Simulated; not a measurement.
Isolated molecules relaxed with PBE0-D4/def2-TZVP; ΔE leaves out vibrations. CCSD(T)/CBS adds triple-zeta CCSD(T) − MP2 to the extrapolated MP2 energy (def2 sets, frozen cores). This one scheme is used for every species. Elements past krypton have def2 core potentials. For Te outer-core shells are correlated without core-valence functions, which leaves a few kJ/mol of doubt a bond. Each species was taken in one conformer, which may not be the lowest.

`[CH3][Al]([CH3])[CH2]F` + H₂Te → `[CH3][Al]([CH3])[TeH]` + `CF`  (ligand exchange at the Al–C bond)

```
                 species  MP2/def2-TZVPP energy (Eh)
`[CH3][Al]([CH3])[CH2]F`                  -460.56901
                    H₂Te                  -268.63117
 `[CH3][Al]([CH3])[TeH]`                  -589.72813
                    `CF`                  -139.53433
```

Question: Work out ΔE.

Answer: ΔE = (-589.72813) + (-139.53433) − (-460.56901) − (-268.63117) = -0.06228 Eh = -163.5 kJ/mol. CCSD(T)/CBS gives -156.6 kJ/mol.

Largest T1 diagnostic among the species: 0.010.

Leaving LDA and LC-ωPBE aside and taking each functional with its dispersion term where it has one, the values, not all of them listed here, spread over 20.8 kJ/mol, from PBE-QIDH to BLYP-D4. From r2SCAN to r2SCAN0 (25 % exact exchange), in def2-TZVPP and without D4, ΔE moves by −5.1 kJ/mol.

Wall times of runs on species here (3 to 13 atoms): BLYP-D4/def2-TZVPP single point (4 runs), 0.25 to 2.1 s each; CCSD(T)/def2-TZVPP single point (4 runs), 0.75 s to 3 min each. They ran on 2 to 4 threads of Arm Neoverse V1 or Arm Neoverse V2 (where recorded). Some hosts were shared, so the times are rough. The program was a development build.
